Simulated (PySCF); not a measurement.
Ligands exchanged one at a time, Ga OCH3-H. Gas-phase values, no solvent. One relaxed conformer stands for each flexible species; it need not be the lowest. Strings in code marks are SMILES.

The HOMO from two functionals at the same geometries (B3LYP-D3(BJ)/def2-SVP), both in PySCF: PBE-D3(BJ)/def2-TZVP and ωB97X-D3(BJ)/def2-TZVP. 

```json
[
 {"species": "0 of 3 OCH3 replaced by H (`[Ga]([O]C)([O]C)[O]C`)", "PBE-D3(BJ)/def2-TZVP (eV)": "-6.23", "ωB97X-D3(BJ)/def2-TZVP (eV)": "-10.34"},
 {"species": "1 of 3 OCH3 replaced by H (`C[O][GaH][O]C` (C–O–Ga–O torsion 0°, O–Ga–O–C torsion -180°))", "PBE-D3(BJ)/def2-TZVP (eV)": "-6.11", "ωB97X-D3(BJ)/def2-TZVP (eV)": "-10.14"},
 {"species": "2 of 3 OCH3 replaced by H", "PBE-D3(BJ)/def2-TZVP (eV)": "-6.40", "ωB97X-D3(BJ)/def2-TZVP (eV)": "-10.34"}
]
```

Over these rows, drawn at random from the members with no instability flagged (it was tested for open shells, ions and some series alone), PBE minus ωB97X-D3(BJ): mean +4.03 eV, from +3.95 eV to +4.11 eV.
